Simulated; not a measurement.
Reactions of C2H4BrNSi, SMILES `Br[SiH2]C1=CN1`.

Computed with an electronic-structure code on PBE0-D4/def2-TZVP structures; ΔE is electronic, products minus reactants. CBS: MP2 limit from def2 TZ/QZ plus the TZ coupled-cluster correction, frozen cores. This one scheme is used for every species. DFT in def2-TZVPP. B3LYP here is the variant with VWN-RPA as its local correlation; programs differ in this. For Br outer-core shells are correlated without core-valence functions, which leaves a few kJ/mol of doubt a bond. Scalar relativity is left out up to krypton. One conformer a species, not always the lowest.

```csv
reaction,ωB97M-V (kJ/mol),PBE-D4 (kJ/mol),B3LYP-D4 (kJ/mol),MP2/CBS(def2) (kJ/mol),CCSD(T)/CBS(def2) (kJ/mol)
`Br[SiH2]C1=CN1` + `[OH][AlH2]` → `[AlH2][O][SiH2]Br` + `C1=CN1`,-91,-72,-88,-87,-90
`Br[SiH2]C1=CN1` + NH₃ → `NC1=CN1` + `[SiH3]Br`,54,46,51,73,68
`Br[SiH2]C1=CN1` + `[NH2][AlH2]` → `[AlH2][NH][SiH2]Br` + `C1=CN1`,-37,-25,-31,-34,-36
`Br[SiH2]C1=CN1` + `BO` → `BO[SiH2]Br` + `C1=CN1`,-56,-38,-52,-53,-56
```

Largest T1 diagnostic: 0.015, for `NC1=CN1`.

Wall times of runs on species here: PBE0-D4/def2-TZVP vibrational analysis (10 runs), 7.5 s to 2.6 min each. They ran on 2 to 4 threads of various AMD EPYC and Arm Neoverse processors (where recorded). Some shared hosts; development build.
